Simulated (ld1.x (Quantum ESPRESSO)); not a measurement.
**krypton: TM pseudisation with LDA (PZ), fully relativistic reference atom.**

krypton, norm-conserving Troullier–Martins (Kleinman–Bylander form), made with ld1.x (Quantum ESPRESSO) 7.5 (LDA (PZ), fully relativistic). Core [Ar], reference 3d10 4s2 4p6. Waves: 4s (bound): rc 1.20 bohr; 4p (bound): rc 1.25 bohr; 3d (bound): rc 0.80 bohr. Local part: the d channel. Core correction: Bessel-smoothed model core, default radius (core density twice the valence density).

Open shells are filled in proportion to 2j + 1 (rel_dist='average').

Results:

| Property | Result |
| --- | --- |
| Cutoffs needed | over 300 Ry and over 300 Ry (the cutoffs (Ry, on a coarse ladder) from which the occupation-weighted sum of valence levels, in a spherical-Bessel basis at the reference potential, stays within 10 and 1 mRy of its value at 400 Ry) |
| Ghost test | ghost states, extra bound levels that the all-electron valence spectrum of the same l lacks: s at -830.6 eV, p1/2 at -334.2 eV, p3/2 at -331.7 eV; a true bound ghost makes a file unfit for plane-wave use (spherical-Bessel basis up to 400 Ry, 20 bohr box) |
| Configuration tests | 1 of 7 tests not solved or not reliable; not counted: 3d9 4s2 4p6 (pseudo-atom not self-consistent, printed error -4064 eV) |

Note: ghost states, extra bound levels that the all-electron valence spectrum of the same l lacks: s at -830.6 eV, p1/2 at -334.2 eV, p3/2 at -331.7 eV. A true bound ghost makes a file unfit for plane-wave use. The potential misses its own reference levels by up to 0.8 eV.

Generation and tests took about 2.6 s on one core of a shared server CPU.
